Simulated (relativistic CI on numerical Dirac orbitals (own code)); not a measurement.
**Sensitivity of the levels of Ds XXIV to α and to the nuclear radius**

Method of calculation: Dirac-Coulomb-Breit CI, KLI orbitals optimised for each configuration, derivatives by finite differences, unscaled Slater integrals, QED left out (own radial code, finite nucleus).

Configuration list (outside the closed core [Xe] 4f14 5d10 6s2): 5f⁷. The list is cut by size and lacks configurations that can hold low levels.

With x = (α/α₀)² − 1 an excitation energy changes as ω = ω₀ + qx; K = 2q/ω₀ is the relative enhancement. Terms are leading LS components, so labels can repeat. The field-shift factor is F = δν/δ⟨r²⟩ for the transition from the lowest level.

Lowest level 5f⁷ ⁶P°7/2.

| Level | ω₀ (cm⁻¹) | q (cm⁻¹) | K | F (GHz/fm²) |
| --- | --- | --- | --- | --- |
| 5f⁷ ⁸S°7/2 | 31105.9 | 14480 | 0.931 | 14.8 |
| 5f⁷ ⁶D°5/2 | 53605.8 | 21770 | 0.812 | 23.2 |
| 5f⁷ ⁴H°9/2 | 55782.1 | 18210 | 0.653 | 21.1 |
| 5f⁷ ⁴H°7/2 | 62101.6 | 34850 | 1.12 | 33.8 |
| 5f⁷ ⁴K°17/2 | 63434.8 | 20130 | 0.635 | 23.8 |
| 5f⁷ ⁶P°3/2 | 67260.0 | 32610 | 0.97 | 32.9 |
| 5f⁷ ⁶I°11/2 | 68218.3 | 23760 | 0.696 | 26.9 |
| 5f⁷ ⁶I°13/2 | 71877.6 | 23760 | 0.661 | 27.5 |
| 5f⁷ ⁶F°9/2 | 75246.4 | 26150 | 0.695 | 29.6 |
| 5f⁷ ⁶I°15/2 | 77694.7 | 31580 | 0.813 | 33.9 |
| 5f⁷ ⁴D°7/2 | 80955.0 | 39670 | 0.98 | 39.9 |
| 5f⁷ ⁶D°5/2 | 84524.3 | 31130 | 0.737 | 34.4 |
| 5f⁷ ⁶G°11/2 | 86900.3 | 24930 | 0.574 | 30.5 |

At this charge energies of transitions that change n are usually good to better than 1 %, and those within a shell (Δn = 0) to a few per cent. Terms inside the open d or f shell come out 10 to 20 % too wide with unscaled integrals.
